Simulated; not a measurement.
Cost and result up the ladder for Ga(NCMe)H3 (C2H6GaN) (10 atoms). Total charge 0; singlet. Geometry: r2SCAN-D4/def2-SVP.

```xyz
10

Ga   -1.910   -1.510    0.466
N    -0.272   -0.222    0.064
C     0.619    0.485   -0.152
C     1.731    1.370   -0.422
H     2.217    1.083   -1.367
H     2.467    1.307    0.393
H     1.374    2.407   -0.503
H    -2.395   -0.828    1.798
H    -1.104   -2.857    0.573
H    -2.727   -1.236   -0.849
```

The program on 4 threads of AMD EPYC 7B13 on a shared host. Times are rough, and most runs start from the orbitals of an earlier one. ωB97X-V/def2-TZVP serves as the yardstick here, not as an exact answer. Differences are given only for rows in sets of like size (and for xTB, whose basis is part of the method), since another set adds its own error. Binding counts from free atoms at the same level (Ga doublet, N quartet, C triplet, H doublet; other spins of the atoms weren't run), without zero-point energy or a counterpoise term.

B3LYP takes the VWN-RPA correlation. HSE06 is defined as in plane-wave codes, on full-range PBE exchange. Correlated methods freeze 12 core orbitals; core or outer-core shells of Ga are correlated, in sets that lack core-valence functions.

Correlated methods converge slowly with the basis.

| level | functions | wall time | binding energy per atom (eV) | difference from ωB97X-V/def2-TZVP (eV) |
| --- | --- | --- | --- | --- |
| PBE-D4/def2-SVP | 104 | 0.6 s | 3.69 | – |
| LDA (SPW92)/def2-TZVP | 177 | 0.7 s | 4.09 | 0.49 |
| PBE0-D4/def2-SVP | 104 | 0.9 s | 3.62 | – |
| BLYP-D4/def2-TZVP | 177 | 1 s | 3.60 | -0.01 |
| PBE-D4/def2-TZVP | 177 | 1.1 s | 3.66 | 0.05 |
| MP2/def2-TZVP | 177 | 1.4 s | 3.52 | -0.09 |
| PBE0-D4/def2-TZVP | 177 | 1.4 s | 3.59 | -0.02 |
| B3LYP-D4/def2-TZVP | 177 | 1.5 s | 3.59 | -0.01 |
| BHLYP-D4/def2-TZVP | 177 | 1.5 s | 3.49 | -0.12 |
| HSE06-D4/def2-TZVP | 177 | 1.6 s | 3.59 | -0.02 |
| r2SCAN-D4/def2-TZVP (with forces) | 177 | 2.1 s | 3.59 | -0.01 |
| ωB97X-V/def2-TZVP | 177 | 3.5 s | 3.60 | 0.00 |
| B97M-V/def2-TZVP | 177 | 3.8 s | 3.62 | 0.01 |
| CCSD(T)/def2-TZVPP | 225 | 2.4 min | 3.53 | -0.08 |
